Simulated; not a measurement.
Reactions of FH₅SSi₂, SMILES `F[SiH2]S[SiH3]`.

Program: an electronic-structure code. Geometries: PBE0-D4/def2-TZVP. ΔE: electronic, gas phase. CCSD(T)/CBS adds triple-zeta CCSD(T) − MP2 to the extrapolated MP2 energy (def2 sets, frozen cores). This one scheme is used for every species. DFT in def2-TZVPP. B3LYP here is the variant with VWN-RPA as its local correlation; programs differ in this. One conformer a species, not always the lowest.

| reaction | B3LYP-D4 (kcal/mol) |
| --- | --- |
| `F[SiH2]S[SiH3]` + `N=C(N)S` → `N=C(S)N[SiH2]F` + `[SiH3]S` | 0.1 |
| `F[SiH2]S[SiH3]` + `O[SiH](O)F` → `O[SiH](F)O[SiH2]F` + `[SiH3]S` | -14.2 |
| `F[SiH2]S[SiH3]` + H₂O → `O[SiH2]S[SiH3]` + H–F | 9.3 |
| `F[SiH2]S[SiH3]` + `N[SiH](F)F` → `F[SiH2]N[SiH](F)F` + `[SiH3]S` | -1.2 |
| `F[SiH2]S[SiH3]` + `NBO` → `NB(O)[SiH2]F` + `[SiH3]S` | 22.1 |
| `F[SiH2]S[SiH3]` + `C#CNC` → `C#CN(C)[SiH2]F` + `[SiH3]S` | -0.2 |
| `F[SiH2]S[SiH3]` + `CB[SiH2]N` → `CB[SiH3]` + `N[SiH2]S[SiH2]F` | -5.1 |
| `F[SiH2]S[SiH3]` + `O[SiH2]S` → `O[SiH2]S[SiH2]F` + `[SiH3]S` | 0.3 |

Question: Give the CCSD(T)/CBS values in the same order. (An estimate is asked.)

Answer: the program gave: 0.1, -13.6, 9.1, -1.2, 23.3, -0.3, -5.0, 0.3 kcal/mol.

Largest T1 diagnostic: 0.014, for `N=C(N)S`.

Wall-clock times of runs on species here (2 to 12 atoms): PBE0-D4/def2-TZVPP single point (20 runs), 0.15 to 7.5 s each; PBE0-D4/def2-TZVP vibrational analysis (15 runs), 0.8 s to 8.5 min each. They ran on 2 to 4 threads of various AMD EPYC, Arm Neoverse and Intel Xeon processors (where recorded). Some hosts were shared with other jobs. The program was a development build.
